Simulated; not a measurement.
Reactions of CH5ClSn (`[CH3][SnH2][Cl]`).

Program: an electronic-structure code. Geometries: PBE0-D4/def2-TZVP. ΔE: electronic, gas phase. CCSD(T)/CBS adds triple-zeta CCSD(T) − MP2 to the extrapolated MP2 energy (def2 sets, frozen cores). This one scheme is used for every species. DFT in def2-TZVPP. Open shells (•) are unrestricted, without spin–orbit coupling. Elements past krypton have def2 core potentials. For Ge, Se, Sn, W outer-core shells are correlated without core-valence functions, which leaves a few kJ/mol of doubt a bond. Scalar relativity is left out up to krypton. One conformer a species, not always the lowest.

| reaction | HF/CBS(def2) (kJ/mol) | CCSD/CBS(def2) (kJ/mol) | ωB97X-V (kJ/mol) | ωB97M-V (kJ/mol) | CCSD(T)/CBS(def2) (kJ/mol) |
| --- | --- | --- | --- | --- | --- |
| `[CH3][SnH2][Cl]` + `O[SiH3]` → `[SiH3][O][SnH2][Cl]` + CH₄ | -68 | -57 | -58 | -55 | -57 |
| `[CH3][SnH2][Cl]` + H₂Se → `[Cl][SnH2][SeH]` + CH₄ | -101 | -96 | -93 | -94 | -96 |
| `[CH3][SnH2][Cl]` + `[OH][W]([OH])([OH])([OH])=[S]` → `C[O][W]([OH])([OH])([OH])=[S]` + `[Cl][SnH3]` | 57 | 74 | 62 | 67 | 73 |
| `[CH3][SnH2][Cl]` → `[CH3]`• + `[Cl][SnH2]`• | 198 | 310 | 315 | 307 | 320 |
| `[CH3][SnH2][Cl]` + `C#C[CH](O)[GeH3]` → `C#[C][SnH]([CH3])[Cl]` + `O[CH2][GeH3]` | -42 | -41 | -31 | -31 | -40 |
| `[CH3][SnH2][Cl]` + `[OH][AlH2]` → `[CH3][SnH2][O][AlH2]` + HCl | 70 | 63 | 64 | 66 | 61 |
| `[CH3][SnH2][Cl]` + `N[SiH](F)[SiH2]F` → `[CH3][SnH2][SiH2]F` + `N[SiH](F)Cl` | -33 | -42 | -37 | -45 | -42 |
| `[CH3][SnH2][Cl]` + `C=N` → `C=[N][SnH2][CH3]` + HCl | 124 | 107 | 107 | 107 | 103 |
| `[CH3][SnH2][Cl]` → `[CH2]` (triplet) + `[Cl][SnH3]` | 317 | 463 | 477 | 470 | 475 |

Largest T1 diagnostic: 0.022, for `[OH][W]([OH])([OH])([OH])=[S]`.

Wall-clock times of runs on species here (2 to 13 atoms): PBE0-D4/def2-TZVPP single point (23 runs), 0.2 to 8.5 s each on 2 to 4 threads, plus one NVIDIA H100 GPU for 2 of the runs; CCSD(T)/def2-TZVPP single point (23 runs), 0.25 s to 4.1 min each on 2 to 4 threads, plus one NVIDIA H100 GPU for 2 of the runs. They ran on various AMD EPYC, Arm Neoverse and Intel Xeon processors (where recorded). Some hosts and some GPUs were shared with other jobs. The program was a development build.
